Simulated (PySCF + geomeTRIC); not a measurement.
A geometry relaxed with r2SCAN-D4/def2-TZVP in PySCF + geomeTRIC, charge 0, multiplicity 1:

```xyz
6

O      1.1630    -0.2953    -0.4667
Si    -0.3925     0.0245    -0.0203
H      1.8467    -0.1892     0.1994
H     -0.8431    -0.8632     1.0857
H     -0.5589     1.4326     0.4312
H     -1.2156    -0.2171    -1.2250
```

Question: Write the SMILES and the bond lengths and angles.

Answer: `O[SiH3]`
Bond lengths (Å): O1–Si2 1.650, O1–H3 0.960, Si2–H4 1.488, Si2–H5 1.488, Si2–H6 1.479. Bond angles (°): Si2–O1–H3 117.5, O1–Si2–H4 111.8, O1–Si2–H5 111.8, O1–Si2–H6 105.8, H4–Si2–H5 107.8, H4–Si2–H6 109.8, H5–Si2–H6 109.8.
